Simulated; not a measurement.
```xyz
12

N    -2.079    0.695    0.206
Al   -1.109   -0.711    0.659
C     0.593   -0.993   -0.256
Si    1.658    0.531   -0.355
H    -1.813    1.385   -0.478
H    -2.971    0.931    0.609
H    -1.675   -1.664    1.790
H     0.386   -1.331   -1.279
H     1.147   -1.797    0.239
H     2.962    0.293   -1.037
H     1.952    1.055    1.009
H     0.950    1.607   -1.106
```

The species carries charge 0 and has multiplicity 1.

List the PBE0/def2-TZVPP orbital energies in eV. (An estimate is asked.)

The program gave: Occupied: -1802.25, -1527.16, -390.50, -277.59, -144.59, -113.08, -99.25, -99.24, -99.23, -73.20, -73.01, -73.00, -23.06, -19.23, -14.40, -13.31, -12.19, -11.65, -10.11, -9.45, -9.29, -9.06, -7.90, -7.49. Lowest empty: -0.40, 0.24, 0.75, 1.56, 1.72, 1.93, 2.06, 2.39.
